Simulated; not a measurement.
Initial-state core-level shifts of neutral rutherfordium when its valence configuration changes from [Rn] 5f14 6d2 7s2. Method: Dirac Kohn-Sham, BLYP, spin-unpolarised, spherical densities, finite nucleus; open shells fill j = l - 1/2 first; Fermi nuclear charge, rms radius 5.95 fm (estimated from 0.836 A^(1/3) + 0.57 fm); computed with a radial shooting solver on a logarithmic mesh with Libxc functionals. Shifts are changes of the shell-averaged eigenvalues in eV (positive: less bound); the change of the density at the nucleus, which sets a Mossbauer isomer shift, is in e/bohr^3, on a base of 1.719e+07.

valence,1s,3p,4p,5d,density at nucleus
5f13 6d2 7s2 7p1,-8.215,-9.087,-9.018,-8.404,+593
5f14 6d4,+1.295,+1.400,+1.400,+1.459,-957
5f14 6d3 7s1,+0.769,+0.822,+0.822,+0.852,-501
5f14 6d2 7s1 7p1,-1.182,-1.166,-1.169,-1.167,-402
5f13.5 6d2 7s2 7p0.5,-4.006,-4.426,-4.397,-4.110,+285
5f13.5 6d2.5 7s2,-2.826,-3.224,-3.194,-2.895,+199
5f14 6d2 7s1.5 7p0.5,-0.603,-0.595,-0.597,-0.596,-195
5f14 7s1 7p3,-7.007,-7.067,-7.068,-7.130,-136
5f14 6d1.5 7s2 7p0.5,-1.120,-1.141,-1.142,-1.157,+81

Timing: 10 timed runs behind this needed 0.24 to 0.26 s of wall time each (median 0.26 s), on one thread (processor not recorded).
